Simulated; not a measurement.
Q: Name a neutral molecule of Al, C, Cl, O and H with HOMO energy (B3LYP/def2-TZVPP) between -8.15 and -7.85 eV and HOMO energy (ωB97M-V/def2-TZVPP) between -10.55 and -10.25 eV (PBE0-D4/def2-TZVP geometry).

A: `C[CH2][Al]([OH])[Cl]` (-7.92 eV, -10.36 eV). Other molecules can fit too; these were computed, each in one conformer that needn't be the lowest.

B3LYP here is the variant with VWN-RPA as its local correlation; programs differ in this.

Wall time of a run on this molecule: PBE0-D4/def2-TZVP vibrational analysis, 2.5 min. It ran on 4 threads of Arm Neoverse V2. Shared host; development build.
